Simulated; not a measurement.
The nuclear charge of the einsteinium ion Es2+ is varied continuously with 97 electrons held in [Rn] 5f11. Calculated with a radial shooting solver on a logarithmic mesh with Libxc functionals: Dirac Kohn-Sham, PBE, spin-unpolarised, spherical densities, finite nucleus; open shells fill j = l - 1/2 first; Fermi nuclear charge, rms radius 5.85 fm (estimated from 0.836 A^(1/3) + 0.57 fm). By the Hellmann-Feynman theorem dE/dZ = E(electron-nucleus)/Z, the electronic potential at the nucleus (averaged over a nucleus of fixed radius).

| Z | E (hartree) | E(electron-nucleus)/Z (hartree) | HOMO | e(HOMO) (eV) | <r> HOMO (bohr) |
|---|---|---|---|---|---|
| 98 | -33075.3055 | -885.124 | 5f7/2 | -5.190 | 1.323 |
| 98.5 | -33519.9983 | -893.656 | 5f7/2 | -11.104 | 1.233 |
| 99 | -33968.9713 | -902.247 | 5f7/2 | -17.908 | 1.171 |
| 99.5 | -34422.2563 | -910.905 | 5f7/2 | -25.395 | 1.122 |
| 100 | -34879.8889 | -919.638 | 5f7/2 | -33.467 | 1.081 |

The central difference of E at Z = 99 is -902.258 hartree, to compare with the third column; the second derivative is -17.2 hartree.

Cost: 5 timed runs behind this took 0.21 to 0.23 s of wall time each (median 0.21 s), on one thread (processor not recorded).
